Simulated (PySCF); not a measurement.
Several molecules and their computed UV-vis stick spectra, shuffled. The calculation used TDDFT wB97X-D/def2-SVPD, vertical, gas phase, core orbitals frozen in the response (PySCF). Geometries: GFN2-xTB; one conformer of each isolated species. Triplets are in the Tamm–Dancoff approximation.

A. `C=C[Si]1(O)SC=CS1`
B. `[SiH2]1C[C@H]1C(OC)=C`
C. `ClC[SiH2]c1cnccn1`

Lowest singlet levels (six at most, fewer where fewer were computed) with oscillator strengths:

1. 3.92 eV (f 0.005); 4.52 eV (f 0.000); 5.47 eV (f 0.156); 5.74 eV (f 0.000); 6.42 eV (f 0.165); 6.51 eV (f 0.000); T1 3.29 eV
2. 4.72 eV (f 0.001); 4.90 eV (f 0.028); 5.85 eV (f 0.085); 5.91 eV (f 0.046); 6.17 eV (f 0.001); 6.44 eV (f 0.005); T1 3.71 eV
3. 5.82 eV (f 0.291); 6.34 eV (f 0.061); 6.60 eV (f 0.113); 6.71 eV (f 0.099); 6.76 eV (f 0.002); 6.85 eV (f 0.038); T1 4.33 eV

Task: Which spectrum belongs to which structure?

Result: 1 = C, 2 = A, 3 = B.
- A: S1 at 4.72 eV, HOMO→LUMO+1 (84%); Löwdin shares by element: HOMO sulfur 49%, carbon 39% or more; LUMO carbon 60% or more, silicon 11% (atoms not listed hold the other 29%); HOMO -7.94 and LUMO 0.87 eV; point group Cs.
- B: S1 at 5.82 eV, HOMO→LUMO (90%); Löwdin shares by element: HOMO carbon 62% or more, silicon 12% (atoms not listed hold the other 26%); LUMO silicon 37%, hydrogen 20% or more, carbon 10% or more (atoms not listed hold the other 33%); HOMO -7.93 and LUMO 1.75 eV.
- C: S1 at 3.92 eV, HOMO→LUMO (95%); Löwdin shares by element: HOMO nitrogen 50%, carbon 18% or more (atoms not listed hold the other 32%); LUMO nitrogen 47%, carbon 28% or more (atoms not listed hold the other 25%); HOMO -9.17 and LUMO -0.08 eV; point group Cs, 3 of its 6 listed states under f = 0.0005.

Run times: 3 timed runs behind this (TDDFT wB97X-D/def2-SVPD; inputs of 14 to 17 atoms) needed 1.7 to 2.1 min of wall time each, on one thread of Arm Neoverse N1. The hosts were shared with other jobs.
